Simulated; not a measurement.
All-electron atom: the nobelium ion No50+ in [Kr] 4d10 4f6 (the NIST ground configuration).

All-electron calculation, Dirac Kohn-Sham, PBEsol, spin-unpolarised, spherical densities, point nucleus; open shells are shared between the two j in proportion to 2j + 1; speed of light set to 205.554 atomic units (1.5 times the physical value, a model run). Program: a radial shooting solver on a logarithmic mesh with Libxc functionals.

Energy parts (hartree):
| part | energy |
|---|---|
| total | -32602.8230 |
| kinetic | 35880.2050 |
| electron-nucleus | -75660.1140 |
| Hartree | 7613.2203 |
| exchange-correlation | -436.1343 |

Orbitals (lengths in bohr, moments of r in powers of bohr; <r^-3> diverges for s and p1/2; r(90%) holds 90 % of the orbital's charge):
orbital     occ.  eigenvalue (hartree)  r(90%)  <r^-3>      <r^2>  <1/r>  small-component weight
1s1/2          2             -4989.905  0.0245       -  0.0002503  116.7                6.51e-02
2s1/2          2             -984.7415  0.0871       -   0.003729  28.69                1.51e-02
2p1/2          2             -957.4322  0.0764       -   0.002649  28.68                1.52e-02
2p3/2          4             -876.1126  0.0825   43950   0.003154  24.86                1.40e-02
3s1/2          2             -316.9741   0.206       -    0.02262  11.06                5.39e-03
3p1/2          2             -303.9857   0.198       -    0.02036  11.00                5.37e-03
3p3/2          4             -284.7264   0.209   10860    0.02278  9.977                5.03e-03
3d3/2          4             -262.4171   0.186    1977    0.01695  9.901                4.98e-03
3d5/2          6             -257.7200   0.189    1719    0.01762  9.641                4.88e-03
4s1/2          2             -137.5537   0.405       -    0.09213  5.232                2.24e-03
4p1/2          2             -131.4477   0.404       -    0.09013  5.161                2.20e-03
4p3/2          4             -125.5410   0.421    3382    0.09835  4.803                2.08e-03
4d3/2          4             -115.1040   0.414   598.1    0.09202  4.685                2.00e-03
4d5/2          6             -113.7130   0.419   514.8    0.09445  4.594                1.97e-03
4f5/2    2.57143             -100.2470   0.390   144.7    0.07743  4.420                1.83e-03
4f7/2    3.42857             -99.79477   0.392   139.9    0.07841  4.384                1.82e-03
5s1/2          0             -76.21880   0.695       -     0.2807  2.924                1.12e-03
5p1/2          0             -73.28472   0.702       -     0.2840  2.875                1.10e-03
5p3/2          0             -70.91196   0.724    1376     0.3033  2.729                1.06e-03

The highest occupied level is 4f7/2 at -2715.6 eV. The density falls to 0.001 e/bohr^3 at r = 0.85 bohr.

Time and hardware: the run behind this took 0.18 s of wall time on one thread (processor not recorded).
